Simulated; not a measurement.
Input:

Input:
```yaml
crystal:
  periodic: [false, false, false]
  atoms:
    - {symbol: Ca, position_ang: [-0.21082395, 0.26719848, 0.34195618]}
    - {symbol: F, position_ang: [0.02685121, 1.03586140, -1.54920287]}
    - {symbol: F, position_ang: [0.44164646, -1.62963580, 0.78930026]}
basis:
  gaussian:
    orbitals: def2-TZVPD
hamiltonian:
  xc: {name: wB97X}
```

Task: Which total energy does the run end on?

Result: -877.48053 Eh (wB97X/def2-TZVPD). The basis has 116 functions.
